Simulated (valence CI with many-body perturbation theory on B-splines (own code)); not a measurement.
Forbidden lines of Mt28+

Level of theory: relativistic CI+MBPT: three valence electrons over a frozen Dirac-Fock core [Xe] 4f14 5d10, a basis of 8 s, 8 p, 9 d, 9 f, 6 g, 3 h, 2 i functions for each j, with the one-electron correlation potential Σ1, the two-electron term Σ2, the three-electron term Σ3, Breit, model QED; selected CI, second order for the rest, scaled by the run's own slope (own B-spline code, finite nucleus).

No measured spectrum was set against this ion. As an estimate, large intervals hold to a few tenths of a per cent, small ones and those within an open d or f shell to about a per cent. Core correlation moves these levels by up to 13000 cm⁻¹, and in measured spectra 5 to 20 % of such shifts remained as error; rates that hang on mixing are uncertain with them. The start configuration was taken from a lighter ion of the sequence.

Lines 51 to 100 of 120 in falling wavelength, among levels below 205840 cm⁻¹, chosen from the decays that carry over 1 % of a level's rate. Wavelengths and rates use the calculated energies. Weak lines are less certain than strong ones. Lines between different terms over intervals too small for the method are left out, as are lines whose strength nearly cancels. The highest levels of a list are the least certain.

Levels are named by their leading jj configuration (3d3/2^4 stands for four electrons in 3d with j = 3/2), which in mixed levels can hold well under half, so a name can repeat and another be missing. Letters in brackets count levels of one name in rising energy.

```
λ vac (Å)                       Upper                        Lower  Type   A (s⁻¹)  Branch %
     1893             (5f7/2^3) J=3/2        (5f5/2 5f7/2^2) J=1/2    M1  8.92e+02       3.9
     1865          (5f7/2^2 6s) J=9/2   (5f5/2 5f7/2 6s) J=9/2 [b]    M1  1.25e+03       1.8
     1830   (5f5/2 5f7/2^2) J=7/2 [a]    (5f5/2^2 5f7/2) J=5/2 [a]    M1  3.20e+03      21.4
     1815   (5f5/2 5f7/2^2) J=5/2 [a]    (5f5/2^2 5f7/2) J=7/2 [b]    M1  4.84e+02       5.0
     1810  (5f5/2 5f7/2^2) J=13/2 [b]   (5f5/2^2 5f7/2) J=11/2 [b]    M1  7.23e+02      34.9
     1801      (5f5/2 5f7/2^2) J=15/2       (5f5/2^2 5f7/2) J=13/2    M1  1.66e+03      58.4
     1771  (5f5/2 5f7/2 6s) J=5/2 [a]           (5f5/2^2 6s) J=3/2    M1  2.25e+03       3.5
     1759   (5f5/2 5f7/2^2) J=9/2 [b]    (5f5/2^2 5f7/2) J=7/2 [b]    M1  2.96e+03      16.7
     1755            (5f7/2^3) J=11/2    (5f5/2 5f7/2^2) J=9/2 [b]    M1  2.05e+03       4.7
     1754  (5f5/2 5f7/2^2) J=11/2 [a]       (5f5/2^2 5f7/2) J=13/2    M1  2.60e+02       7.1
     1705   (5f5/2 5f7/2^2) J=3/2 [a]    (5f5/2^2 5f7/2) J=3/2 [a]    M1  4.01e+03      33.0
     1704          (5f7/2^2 6s) J=5/2   (5f5/2 5f7/2 6s) J=5/2 [b]    M1  2.55e+03       1.2
     1697             (5f7/2^3) J=3/2    (5f5/2 5f7/2^2) J=5/2 [a]    M1  2.39e+03      10.4
     1692   (5f5/2 5f7/2^2) J=3/2 [a]    (5f5/2^2 5f7/2) J=5/2 [a]    M1  6.12e+02       5.0
     1673   (5f5/2 5f7/2^2) J=3/2 [b]    (5f5/2^2 5f7/2) J=3/2 [b]    M1  1.43e+03       1.4
     1667   (5f5/2 5f7/2^2) J=3/2 [b]        (5f5/2^2 5f7/2) J=1/2    M1  2.67e+03       2.6
     1664   (5f5/2 5f7/2^2) J=9/2 [a]    (5f5/2^2 5f7/2) J=9/2 [a]    M1  3.42e+03      37.2
     1643  (5f5/2 5f7/2 6s) J=9/2 [a]           (5f5/2^2 6s) J=7/2    M1  2.64e+03      30.3
     1630          (5f7/2^2 6s) J=9/2   (5f5/2 5f7/2 6s) J=7/2 [a]    M1  1.40e+03       2.0
     1621             (5f7/2^3) J=9/2   (5f5/2 5f7/2^2) J=11/2 [a]    M1  7.46e+02       1.4
     1611  (5f5/2 5f7/2^2) J=13/2 [a]   (5f5/2^2 5f7/2) J=11/2 [a]    M1  5.75e+03      91.9
     1584  (5f5/2 5f7/2 6s) J=7/2 [a]           (5f5/2^2 6s) J=7/2    M1  3.99e+02       1.2
     1583          (5f7/2^2 6s) J=7/2   (5f5/2 5f7/2 6s) J=5/2 [a]    M1  2.20e+03       1.1
     1568   (5f5/2^2 5f7/2) J=9/2 [a]              (5f5/2^3) J=9/2    M1  2.46e+03      98.0
     1565             (5f7/2^3) J=9/2    (5f5/2 5f7/2^2) J=7/2 [a]    M1  2.03e+03       3.9
     1542  (5f5/2 5f7/2^2) J=13/2 [b]       (5f5/2^2 5f7/2) J=15/2    M1  2.85e+02      13.8
     1540   (5f5/2 5f7/2^2) J=5/2 [a]    (5f5/2^2 5f7/2) J=7/2 [a]    M1  9.38e+02       9.7
     1538  (5f5/2 5f7/2^2) J=11/2 [a]    (5f5/2^2 5f7/2) J=9/2 [a]    M1  2.01e+03      54.6
     1501             (5f7/2^3) J=9/2    (5f5/2 5f7/2^2) J=9/2 [a]    M1  2.39e+03       4.5
     1499   (5f5/2 5f7/2^2) J=9/2 [b]    (5f5/2^2 5f7/2) J=7/2 [a]    M1  2.80e+02       1.6
     1497   (5f5/2 5f7/2^2) J=5/2 [a]    (5f5/2^2 5f7/2) J=3/2 [a]    M1  1.09e+03      11.3
     1491             (5f7/2^3) J=3/2    (5f5/2 5f7/2^2) J=3/2 [a]    M1  4.02e+03      17.6
     1490            (5f7/2^3) J=15/2   (5f5/2 5f7/2^2) J=13/2 [a]    M1  4.79e+03      64.6
     1490   (5f5/2 5f7/2^2) J=5/2 [b]    (5f5/2^2 5f7/2) J=3/2 [b]    M1  1.33e+03       3.9
     1488   (5f5/2 5f7/2^2) J=5/2 [a]    (5f5/2^2 5f7/2) J=5/2 [a]    M1  3.85e+02       4.0
     1486         (5f7/2^2 6s) J=13/2  (5f5/2 5f7/2 6s) J=11/2 [a]    M1  3.27e+03       3.5
     1485  (5f5/2 5f7/2 6s) J=5/2 [b]           (5f5/2^2 6s) J=5/2    M1  1.96e+03       2.3
     1480   (5f5/2 5f7/2^2) J=5/2 [b]    (5f5/2^2 5f7/2) J=5/2 [b]    M1  2.79e+03       8.1
     1473   (5f5/2^2 5f7/2) J=5/2 [b]              (5f5/2^3) J=3/2    M1  1.07e+03      38.9
     1469       (5f5/2^2 5f7/2) J=1/2              (5f5/2^3) J=3/2    M1  1.89e+03      69.5
     1464   (5f5/2^2 5f7/2) J=3/2 [b]              (5f5/2^3) J=3/2    M1  5.15e+01       2.7
     1458      (5f5/2 5f7/2^2) J=17/2       (5f5/2^2 5f7/2) J=15/2    M1  1.60e+03      94.0
     1457             (5f7/2^3) J=5/2    (5f5/2^2 5f7/2) J=7/2 [c]    M1  1.73e+03       1.7
     1447            (5f7/2^3) J=11/2   (5f5/2 5f7/2^2) J=11/2 [a]    M1  1.16e+03       2.7
     1411  (5f5/2 5f7/2 6s) J=9/2 [b]           (5f5/2^2 6s) J=7/2    M1  1.25e+03       1.1
     1400   (5f5/2 5f7/2^2) J=9/2 [c]    (5f5/2^2 5f7/2) J=9/2 [b]    M1  7.11e+02       3.5
     1372       (5f5/2 5f7/2^2) J=1/2    (5f5/2^2 5f7/2) J=3/2 [a]    M1  2.98e+02       2.0
     1351            (5f7/2^3) J=11/2    (5f5/2 5f7/2^2) J=9/2 [a]    M1  1.68e+03       3.9
     1349  (5f5/2 5f7/2 6s) J=3/2 [a]           (5f5/2^2 6s) J=3/2    M1  1.50e+03       1.8
     1348  (5f5/2 5f7/2^2) J=11/2 [b]       (5f5/2^2 5f7/2) J=13/2    M1  2.74e+02       2.3
```

Timing: the calculation behind this took 2.5 min (wall time) on one thread of Intel Xeon at 2.3 GHz. The host was shared with other jobs.
